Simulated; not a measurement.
Program: an electronic-structure code.

The input (input.yaml):

```yaml
crystal:
  periodic: [false, false, false]
  atoms:
    - { symbol: W, position_ang: [-0.018537, 0.183923, 0.38634] }
    - { symbol: F, position_ang: [0.691336, 0.361009, 2.099666] }
    - { symbol: H, position_ang: [1.316128, -0.736404, 0.0961] }
    - { symbol: H, position_ang: [-0.161864, 1.666727, -0.425447] }
    - { symbol: H, position_ang: [-1.534111, -0.577853, 0.378518] }
    - { symbol: H, position_ang: [-0.146082, -1.216148, -0.523244] }
    - { symbol: H, position_ang: [0.792729, 0.318745, -1.072433] }
basis:
  gaussian: { orbitals: def2-SVP }
hamiltonian:
  xc: pbe0
neb:
  order_check: false
  images: 9
  f_tol: 0.05
  max_iterations: 8
  final_atoms:
    - { symbol: W, position_ang: [-0.31422083, 0.16977971, -0.32155646] }
    - { symbol: F, position_ang: [0.72327606, -0.41285399, 1.6870339] }
    - { symbol: H, position_ang: [1.51269174, 0.07148497, 1.59692185] }
    - { symbol: H, position_ang: [0.49905183, 1.6434842, 0.00655371] }
    - { symbol: H, position_ang: [-1.69572481, -0.18435786, 0.613122] }
    - { symbol: H, position_ang: [0.72076553, -1.13063972, -0.65687813] }
    - { symbol: H, position_ang: [-0.50624053, -0.15689831, -1.98569686] }
  initial_path:
    images:
      - { positions_ang: [[-0.018537, 0.183923, 0.38634], [0.691336, 0.361009, 2.099666], [1.316128, -0.736404, 0.0961], [-0.161864, 1.666727, -0.425447], [-1.534111, -0.577853, 0.378518], [-0.146082, -1.216148, -0.523244], [0.792729, 0.318745, -1.072433]] }
      - { positions_ang: [[-0.01367154, 0.14850294, 0.30799505], [0.72450446, 0.2690682, 2.05103353], [1.39275492, -0.59369505, 0.25666384], [-0.13411668, 1.67798699, -0.31933761], [-1.56977687, -0.46575347, 0.28690667], [-0.10992399, -1.3147947, -0.44176909], [0.6498287, 0.2786841, -1.2019924]] }
      - { positions_ang: [[-0.00880607, 0.11308289, 0.22965011], [0.75767292, 0.1771274, 2.00240106], [1.46938184, -0.45098611, 0.41722768], [-0.10636937, 1.68924697, -0.21322821], [-1.60544274, -0.35365394, 0.19529535], [-0.07376597, -1.4134414, -0.36029417], [0.5069284, 0.23862319, -1.3315518]] }
      - { positions_ang: [[-0.00394061, 0.07766283, 0.15130516], [0.79084138, 0.08518659, 1.95376859], [1.54600876, -0.30827716, 0.57779151], [-0.07862205, 1.70050696, -0.10711882], [-1.64110861, -0.24155441, 0.10368402], [-0.03760796, -1.5120881, -0.27881926], [0.3640281, 0.19856229, -1.4611112]] }
      - { positions_ang: [[0.00092486, 0.04224277, 0.07296022], [0.82400983, -0.00675421, 1.90513611], [1.62263567, -0.16556822, 0.73835535], [-0.05087474, 1.71176694, -0.00100942], [-1.67677448, -0.12945487, 0.01207269], [-0.00144995, -1.6107348, -0.19734435], [0.2211278, 0.15850139, -1.59067061]] }
      - { positions_ang: [[0.00579032, 0.00682271, -0.00538473], [0.85717829, -0.09869501, 1.85650364], [1.69926259, -0.02285927, 0.89891919], [-0.02312742, 1.72302693, 0.10509997], [-1.71244034, -0.01735534, -0.07953863], [0.03470807, -1.7093815, -0.11586943], [0.07822749, 0.11844049, -1.72023001]] }
      - { positions_ang: [[-0.05821191, 0.03941411, -0.06861908], [0.83039785, -0.16152681, 1.82260969], [1.66194842, -0.00399042, 1.03851972], [0.08130843, 1.70711838, 0.08539072], [-1.70909724, -0.05075585, 0.05899349], [0.17191956, -1.59363314, -0.22407117], [-0.03866611, 0.06337273, -1.77332338]] }
      - { positions_ang: [[-0.12221414, 0.07200551, -0.13185342], [0.8036174, -0.2243586, 1.78871575], [1.62463425, 0.01487842, 1.17812025], [0.18574428, 1.69120983, 0.06568147], [-1.70575413, -0.08415635, 0.19752562], [0.30913105, -1.47788478, -0.33227291], [-0.15555972, 0.00830497, -1.82641675]] }
      - { positions_ang: [[-0.18621637, 0.10459691, -0.19508777], [0.77683695, -0.2871904, 1.7548218], [1.58732008, 0.03374727, 1.31772078], [0.29018013, 1.67530129, 0.04597221], [-1.70241102, -0.11755685, 0.33605774], [0.44634255, -1.36213643, -0.44047465], [-0.27245332, -0.04676279, -1.87951012]] }
      - { positions_ang: [[-0.2502186, 0.13718831, -0.25832212], [0.75005651, -0.3500222, 1.72092785], [1.55000591, 0.05261612, 1.45732132], [0.39461598, 1.65939274, 0.02626296], [-1.69906791, -0.15095736, 0.47458987], [0.58355404, -1.24638807, -0.54867639], [-0.38934693, -0.10183055, -1.93260349]] }
      - { positions_ang: [[-0.31422083, 0.16977971, -0.32155646], [0.72327606, -0.41285399, 1.6870339], [1.51269174, 0.07148497, 1.59692185], [0.49905183, 1.6434842, 0.00655371], [-1.69572481, -0.18435786, 0.613122], [0.72076553, -1.13063972, -0.65687813], [-0.50624053, -0.15689831, -1.98569686]] }
  spring: -5.0
```

Command:

```bash
$ dft run input.yaml --threads 1 --pin off --max-ram 2048MiB --backend cpu --events-out ev --progress --plain --runs-dir out
```

Problem. What does the program answer?

Solution. The program refused the input.

```
Error: invalid value for `neb.spring`: must be finite and > 0; got -5 eV/Å²
```

Run time: the PBE0/def2-SVP path search behind this (7 atoms in its input) lasted 0.02 s of wall time on one thread of Arm Neoverse V1. The host was shared with other jobs. The program was a development build.
